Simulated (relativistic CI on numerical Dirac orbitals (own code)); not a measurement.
**Level scheme of Mc45+**

Method of calculation: Dirac-Coulomb-Breit CI, orbitals from a KLI potential per configuration, a model potential for QED, unscaled Slater integrals (own radial code, finite nucleus).

CI space (outside the closed core [Kr] 4d10 4f14): 5s²5p⁶5d², 5s²5p⁶5d5f, 5s²5p⁵5d³, 5s²5p⁶5d5g, 5s²5p⁶5d6s, 5s²5p⁵5d²5f, 5s5p⁶5d³, 5s²5p⁶5f6s, 5s²5p⁵5d²5g, 5s²5p⁶5d6p, 5s5p⁶5d²5f, 5s²5p⁶5f5g, 5s²5p⁶5d6d, 5s²5p⁵5d²6s, 5s5p⁶5d²5g, 5s²5p⁶5d6f, 5s²5p⁵5d²6p, 5s²5p⁶5d7s, 5s²5p⁶5d6g, 5s²5p⁶5d7p, 5s5p⁶5d5f6s, 5s²5p⁶5f², 5s²5p⁵5f³, 5s²5p⁶5g², 5s²5p⁵5f5g², 5s²5p⁶6s², 5s²5p⁵5f6s², 5p⁶5d⁴, 5p⁵5d⁵, 5p⁵5d⁴5f, 5s²5p⁶5g6s, 5s²5p⁵5f5g6s. Double excitations out of closed p, d and f shells are left out; levels of such configurations are missing from the list, as are those of other unlisted configurations, and high levels can miss mixing partners. These lack a partner that the ground configuration has and come out too high: 5s²5p⁵5d²5g, 5s5p⁶5d²5f, 5s²5p⁵5d²6s, 5s5p⁶5d²5g, 5s²5p⁵5d²6p.

The lowest level is 5s²5p⁶5d² ³F2, with 70 % of that term; Hund's rules for 5s²5p⁶5d² give ³F with J = 2, in agreement.

```
No.  Configuration  Term  J  E (cm⁻¹)    %  Next component (%)  Landé g
  1      5s²5p⁶5d²    ³F  2         0   70               25 ¹D    0.778
  2      5s²5p⁶5d²    ³P  0     64840   66               34 ¹S         
  3      5s²5p⁶5d²    ³F  3    381542  100                        1.078
  4      5s²5p⁶5d²    ³P  2    409510   50               27 ¹D    1.169
  5      5s²5p⁶5d²    ³P  1    419922   99                        1.497
  6      5s²5p⁶5d²    ¹G  4    421851   75               25 ³F    1.057
  7      5s²5p⁶5d²    ³F  4    785937   75               25 ¹G    1.184
  8      5s²5p⁶5d²    ¹D  2    809042   47               46 ³P    1.204
  9      5s²5p⁶5d²    ¹S  0    877429   66               34 ³P         
 10      5s²5p⁵5d³   ³D°  2   1436516   28              17 ⁵F°    1.093
 11      5s²5p⁵5d³   ⁵D°  1   1456750   25              23 ³P°    1.032
 12      5s²5p⁵5d³   ³P°  0   1460927   49              44 ⁵D°         
 13      5s²5p⁵5d³   ³F°  3   1473507   26              18 ³G°    1.066
 14      5s²5p⁵5d³   ⁵F°  3   1783475   37              23 ⁵D°    1.276
 15      5s²5p⁵5d³   ⁵S°  2   1802188   26              23 ³P°    1.508
 16      5s²5p⁵5d³   ⁵G°  4   1804904   30              23 ³F°    1.188
 17      5s²5p⁵5d³   ⁵D°  2   1822692   37              34 ³F°    1.104
 18      5s²5p⁵5d³   ⁵D°  1   1824676   41              34 ³D°    1.015
 19      5s²5p⁵5d³   ⁵D°  0   1833109   40              38 ³P°         
 20      5s²5p⁵5d³   ³G°  5   1833513   33              33 ³H°    1.142
 21      5s²5p⁵5d³   ³G°  3   1836275   44              22 ³F°    1.029
 22      5s²5p⁵5d³   ³F°  4   1836363   29              21 ³H°    1.083
 23      5s²5p⁵5d³   ³H°  6   1838015   42              26 ³I°    1.108
 24      5s²5p⁵5d³   ³G°  4   1861398   33              24 ³F°    1.097
 25      5s²5p⁵5d³   ³D°  2   1865187   33              24 ⁵D°    1.205
 26      5s²5p⁵5d³   ³S°  1   1865305   32              27 ³P°    1.615
 27      5s²5p⁵5d³   ³G°  3   1871990   27              22 ³F°    1.140
 28      5s²5p⁵5d³   ¹H°  5   1893399   32              31 ³G°    1.071
 29      5s²5p⁵5d³   ³F°  4   1915968   40              20 ³G°    1.195
 30      5s²5p⁵5d³   ³P°  2   1927414   32              21 ³D°    1.227
 31      5s²5p⁵5d³   ³G°  3   1937195   49              21 ¹F°    0.873
 32      5s²5p⁵5d³   ³D°  3   1964261   43              16 ³F°    1.214
 33      5s²5p⁵5d³   ³F°  2   1973868   43              18 ¹D°    0.838
 34      5s²5p⁵5d³   ³D°  1   2012789   40              18 ⁵F°    0.776
 35      5s²5p⁵5d³   ³D°  1   2029419   36              25 ¹P°    0.901
 36      5s²5p⁵5d³   ⁵F°  4   2169548   28              27 ⁵D°    1.256
 37     5s²5p⁶5d5f   ³H°  4   2176226   77              16 ¹G°    0.855
 38      5s²5p⁵5d³   ³D°  2   2185486   28              21 ³F°    1.292
 39      5s²5p⁵5d³   ⁵G°  5   2189719   45              22 ⁵F°    1.219
 40      5s²5p⁵5d³   ⁵G°  6   2206574   48              24 ³I°    1.183
 41      5s²5p⁵5d³   ⁵D°  3   2213385   21              13 ³F°    1.191
 42      5s²5p⁵5d³   ³D°  2   2215572   33              13 ⁵D°    1.264
 43      5s²5p⁵5d³   ³G°  4   2216567   34              16 ³F°    1.120
 44      5s²5p⁵5d³   ³P°  1   2222645   62              19 ⁵D°    1.485
 45      5s²5p⁵5d³   ³I°  7   2229317  100                        1.138
 46      5s²5p⁵5d³   ³F°  4   2229361   40              20 ³G°    1.196
 47      5s²5p⁵5d³   ³G°  5   2229865   39              34 ³H°    1.149
 48      5s²5p⁵5d³   ³D°  3   2234356   48              12 ¹F°    1.202
 49      5s²5p⁵5d³   ³G°  5   2245050   51              17 ¹H°    1.131
 50      5s²5p⁵5d³   ³F°  3   2254753   33              29 ³D°    1.262
 51      5s²5p⁵5d³   ¹G°  4   2261033   38              22 ³F°    1.157
 52     5s²5p⁶5d5f   ³F°  2   2263573   43              27 ¹D°    0.842
 53      5s²5p⁵5d³   ³H°  6   2269023   69              25 ¹I°    1.112
 54      5s²5p⁵5d³   ³D°  1   2269229   56              16 ¹P°    0.811
 55      5s²5p⁵5d³   ³P°  0   2273697   78              20 ⁵D°         
 56      5s²5p⁵5d³   ¹D°  2   2287055   37              36 ³F°    0.987
 57      5s²5p⁵5d³   ⁵P°  3   2291561   23              19 ³G°    1.202
 58      5s²5p⁵5d³   ³P°  2   2307140   22   18 5s²5p⁶5d5f ³P°    1.311
 59      5s²5p⁵5d³   ³F°  4   2313975   48              31 ³G°    1.150
 60      5s²5p⁵5d³   ³G°  5   2320985   39              24 ¹H°    1.089
 61      5s²5p⁵5d³   ³P°  1   2343342   37              35 ³D°    1.103
 62      5s²5p⁵5d³   ³F°  3   2354993   37              26 ¹F°    1.068
 63     5s²5p⁶5d5f   ³G°  3   2364675   35    26 5s²5p⁵5d³ ³F°    0.968
 64      5s²5p⁵5d³   ³D°  2   2367379   38              18 ³F°    1.038
 65     5s²5p⁶5d5f   ¹G°  4   2371247   25    24 5s²5p⁵5d³ ³G°    1.025
 66      5s²5p⁵5d³   ³D°  2   2374032   44              20 ¹D°    1.067
 67     5s²5p⁶5d5f   ³D°  1   2376780   38    22 5s²5p⁵5d³ ³P°    1.034
 68      5s²5p⁵5d³   ³G°  3   2387198   26   22 5s²5p⁶5d5f ³F°    0.935
 69      5s²5p⁵5d³   ³P°  0   2392490   71   16 5s²5p⁶5d5f ³P°         
 70      5s²5p⁵5d³   ³D°  1   2393286   39              22 ³P°    1.059
```

Energies count from the lowest computed level; ° marks odd parity.

The mean weight of the leading LS term, summed over parents, in these 70 levels is 44 %, and that of the leading jj configuration (from the same eigenvectors) 91 %, so jj coupling describes them better and the LS labels are nominal.

At this charge energies of transitions that change n are usually good to better than 1 %, and those within a shell (Δn = 0) to a few per cent.

LS names give the leading component of a level, which can be under half, so a name can repeat, a term be missing and a line seem to break the LS rules.

Cost: the run behind this took 5.1 s (wall time) on one thread of AMD EPYC 9R45 (Zen 5). The host was shared, so the time is rough.
